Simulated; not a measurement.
A set of 12 reactions (isomerisation), with CCSD(T)/CBS values in kJ/mol:

```csv
reaction,ΔE
`C=N[SiH](O)S` → `OC(=S)N[SiH3]`,134.3
`O[SiH]1CN=C1F` → `C[SiH](F)N=C=O`,-322.8
`CC1(Cl)O[SiH2]1` → `Cl[SiH]1CCO1`,-238.4
`CS[CH2][GaH2]` → `[CH3][GaH][CH2]S`,-32.7
`O=CC([SiH3])[SiH3]` → `O[Si@H]1C[C@@H]1[SiH3]`,-82.6
`BN(C)CC=C` → `BN(C=C)CC`,-23.6
`[SiH3]NC[SiH2]Cl` → `C[Si](N)([SiH3])Cl`,-115.2
`OC(Cl)O[SiH3]` → `C[Si](O)(O)Cl`,-432.7
`C[O][Al]([CH3])[SiH3]` → `C[SiH2][Al]([CH3])[OH]`,-93.8
`CC(Cl)[SiH2]O` → `CCO[SiH2]Cl`,-87.5
`BC[SiH2][SiH3]` → `C[SiH2]B[SiH3]`,53.5
`[SiH3]NC[SiH2]Cl` → `NC([SiH3])[SiH2]Cl`,50.5
```

Gas-phase electronic energies from the program, PBE0-D4/def2-TZVP geometries. CCSD(T)/CBS adds triple-zeta CCSD(T) − MP2 to the extrapolated MP2 energy (def2 sets, frozen cores). Functionals use def2-TZVPP. B3LYP here is the variant with VWN-RPA as its local correlation; programs differ in this. For Ga outer-core shells are correlated without core-valence functions, which leaves a few kJ/mol of doubt a bond. Scalar relativity is left out up to krypton. One conformer a species, not always the lowest. Close contacts that the SMILES don't draw, and that count in the energies: Ga···S 2.54 Å in `CS[CH2][GaH2]`; S···Ga 2.67 Å in `[CH3][GaH][CH2]S`.

(1) Give the mean, mean absolute and largest difference (level minus CCSD(T)/CBS, kJ/mol) for: PBE-D4, ωB97X-V, B2PLYP, PBE, r2SCAN, PBE0, B3LYP, HF/def2-TZVPP, SCS-MP2/def2-TZVPP, CCSD/def2-TZVPP, CCSD(T)/def2-TZVPP, HF/def2-QZVPP, MP2/def2-QZVPP, SCS-MP2/def2-QZVPP. (An estimate is asked.)

The largest T1 diagnostic in the set is 0.015, for `OC(=S)N[SiH3]` (customary mark 0.02).

CCSD(T)/CBS is a level of theory with its own doubt, and the functionals carry their triple-zeta basis error, so these figures describe this set and don't rank the functionals.

Results:

(1) Computed: 
```
             level  mean  mean absolute  largest
            PBE-D4   1.9           11.3    -32.3
           ωB97X-V   1.7            5.5     18.8
            B2PLYP  -0.2            6.8    -23.6
               PBE   1.8           10.3    -31.4
            r2SCAN  -3.0            6.8    -22.2
              PBE0  -1.3            5.4    -24.9
             B3LYP   1.1            9.7    -22.9
     HF/def2-TZVPP  -0.3           17.2    -46.9
SCS-MP2/def2-TZVPP   1.2            5.5    -18.3
   CCSD/def2-TZVPP   0.8            4.7      8.2
CCSD(T)/def2-TZVPP   1.6            3.2     10.2
     HF/def2-QZVPP  -0.2           17.2    -47.3
    MP2/def2-QZVPP  -3.7            5.7    -17.5
SCS-MP2/def2-QZVPP   0.2            4.1    -17.2
```

Wall times of runs on species here (10 to 16 atoms): PBE-D4/def2-TZVPP single point (23 runs), 1.1 to 4.9 s each; PBE0-D4/def2-TZVPP single point (23 runs), 1.1 to 6 s each; wB97X-V/def2-TZVPP single point (23 runs), 2.7 to 15 s each; PBE0-D4/def2-TZVP relaxation (23 runs), 12 s to 2.7 min each; PBE0-D4/def2-TZVP vibrational analysis (18 runs), 60 s to 5.9 min each; CCSD(T)/def2-TZVPP single point (23 runs), 39 s to 31 min each. They ran on 4 threads of various AMD EPYC, Arm Neoverse and Intel Xeon processors (where recorded). Some hosts were shared, and the program was a development build.
